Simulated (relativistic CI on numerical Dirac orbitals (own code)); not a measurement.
Electric-dipole transitions in Cn XLV

Method of calculation: Dirac-Coulomb-Breit CI, KLI orbitals optimised for each configuration, a model potential for QED, unscaled Slater integrals (own radial code, finite nucleus).

Configuration list (outside the closed core [Kr] 4d10 4f14): 5s²5p⁶, 5s²5p⁵5d, 5s²5p⁵5f, 5s5p⁶5d, 5s²5p⁵5g, 5s5p⁶5f, 5s²5p⁵6s, 5s5p⁶5g, 5p⁶5d², 5p⁵5d³, 5p⁵5d²5f, 5p⁵5d²5g, 5p⁵5d²6s. Double excitations out of closed p, d and f shells are left out; levels of such configurations are missing from the list, as are those of other unlisted configurations, and high levels can miss mixing partners.

| λ vac (nm) | Lower | Upper | A (s⁻¹) | E lower (eV) | E upper (eV) |
| --- | --- | --- | --- | --- | --- |
| 2.3732 | 5s²5p⁶ ¹S0 [1] | 5s²5p⁵6s ¹P°1 [23] | 5.90e+12 | 0.00 | 522.44 |
| 2.8084 | 5s²5p⁶ ¹S0 [1] | 5s²5p⁵5d ³D°1 [18] | 9.42e+12 | 0.00 | 441.48 |
| 3.1811 | 5s²5p⁵5d ¹D°2 [7] | 5s5p⁶5d ¹D2 [27] | 3.08e+12 | 209.24 | 599.00 |
| 3.2083 | 5s²5p⁵5g ³H°6 [31] | 5s5p⁶5g ³G5 [52] | 4.62e+12 | 643.90 | 1030.35 |
| 3.2103 | 5s²5p⁵5d ³F°3 [4] | 5s5p⁶5d ³D2 [25] | 5.08e+12 | 167.90 | 554.12 |
| 3.2112 | 5s²5p⁵5f ³G5 [15] | 5s5p⁶5f ³F°4 [44] | 4.57e+12 | 434.86 | 820.96 |
| 3.2125 | 5s²5p⁵5f ³G4 [12] | 5s5p⁶5f ³F°3 [43] | 4.69e+12 | 425.69 | 811.63 |
| 3.2153 | 5s²5p⁵5d ³F°4 [6] | 5s5p⁶5d ³D3 [26] | 4.56e+12 | 206.95 | 592.56 |
| 3.2162 | 5s²5p⁵5d ³P°1 [3] | 5s5p⁶5d ³D1 [24] | 3.62e+12 | 166.21 | 551.70 |
| 3.2165 | 5s²5p⁵5g ³H°5 [30] | 5s5p⁶5g ³G4 [51] | 3.88e+12 | 643.59 | 1029.05 |
| 3.2201 | 5s²5p⁵5d ³D°2 [5] | 5s5p⁶5d ³D2 [25] | 2.05e+12 | 169.09 | 554.12 |
| 3.2747 | 5s²5p⁵5d ³D°3 [8] | 5s5p⁶5d ³D3 [26] | 2.13e+12 | 213.95 | 592.56 |
| 4.7779 | 5s²5p⁵5d ³F°2 [13] | 5s²5p⁵5f ³G3 [36] | 1.81e+12 | 426.07 | 685.56 |
| 4.7859 | 5s²5p⁵5d ³D°2 [5] | 5s²5p⁵5f ³F3 [14] | 1.46e+12 | 169.09 | 428.15 |
| 4.7930 | 5s²5p⁵5d ³P°1 [3] | 5s²5p⁵5f ³D2 [11] | 1.05e+12 | 166.21 | 424.88 |
| 4.8096 | 5s²5p⁵5d ³F°3 [4] | 5s²5p⁵5f ³G4 [12] | 1.79e+12 | 167.90 | 425.69 |
| 4.8146 | 5s5p⁶5d ³D2 [25] | 5s5p⁶5f ³F°3 [43] | 1.82e+12 | 554.12 | 811.63 |
| 5.3695 | 5s²5p⁶ ¹S0 [1] | 5s²5p⁵5d ¹P°1 [9] | 2.51e+12 | 0.00 | 230.91 |
| 5.4115 | 5s²5p⁵5d ³P°2 [20] | 5s²5p⁵5f ³D3 [38] | 1.50e+12 | 469.38 | 698.49 |
| 5.4118 | 5p⁶5d² ¹G4 [59] | 5p⁵5d³ ¹G°4 [118] | 2.40e+12 | 1152.84 | 1381.94 |
| 5.4285 | 5s5p⁶5d ³D3 [26] | 5s5p⁶5f ³F°4 [44] | 1.35e+12 | 592.56 | 820.96 |
| 5.4338 | 5s²5p⁵5d ¹D°2 [7] | 5s²5p⁵5f ¹F3 [16] | 1.13e+12 | 209.24 | 437.42 |
| 5.4402 | 5s²5p⁵5d ³F°4 [6] | 5s²5p⁵5f ³G5 [15] | 1.38e+12 | 206.95 | 434.86 |
| 5.4509 | 5s²5p⁵5d ³F°3 [21] | 5s²5p⁵5f ³G4 [39] | 1.37e+12 | 471.26 | 698.72 |
| 5.4624 | 5s²5p⁵5d ³D°3 [8] | 5s²5p⁵5f ³F4 [17] | 1.25e+12 | 213.95 | 440.93 |
| 5.6878 | 5s²5p⁵5f ³D2 [11] | 5s²5p⁵5g ³F°3 [29] | 7.32e+11 | 424.88 | 642.87 |
| 5.6900 | 5s²5p⁵5f ³G4 [12] | 5s²5p⁵5g ³H°5 [30] | 1.07e+12 | 425.69 | 643.59 |
| 5.8147 | 5s²5p⁵5d ¹P°1 [9] | 5s²5p⁵5f ¹D2 [19] | 9.21e+11 | 230.91 | 444.13 |
| 5.9310 | 5s²5p⁵5f ³G5 [15] | 5s²5p⁵5g ³H°6 [31] | 9.88e+11 | 434.86 | 643.90 |
| 5.9399 | 5s²5p⁵5f ³F4 [17] | 5s²5p⁵5g ³G°5 [34] | 9.39e+11 | 440.93 | 649.66 |

Terms are leading LS components. Brackets give the number of a level in order of energy, since labels repeat. The list gives strong lines, with weight on those to low levels, without lines whose two gauges differ by over a factor of 2.5, among the lowest 200 of 1252 levels, so that lines to higher ones, which can be the strongest, are missing. Levels whose partners in the same complex of configurations lie outside the list can be far off, and so can their lines. Rates are taken at the computed energies, electric ones in the length gauge.

At this charge energies of transitions that change n are usually good to better than 1 %, and those within a shell (Δn = 0) to a few per cent.

LS names give the leading component of a level, which can be under half, so a name can repeat, a term be missing and a line seem to break the LS rules.

The run behind this needed 1.1 s on one thread of AMD EPYC 9R45 (Zen 5). The host was shared, so the time is rough.
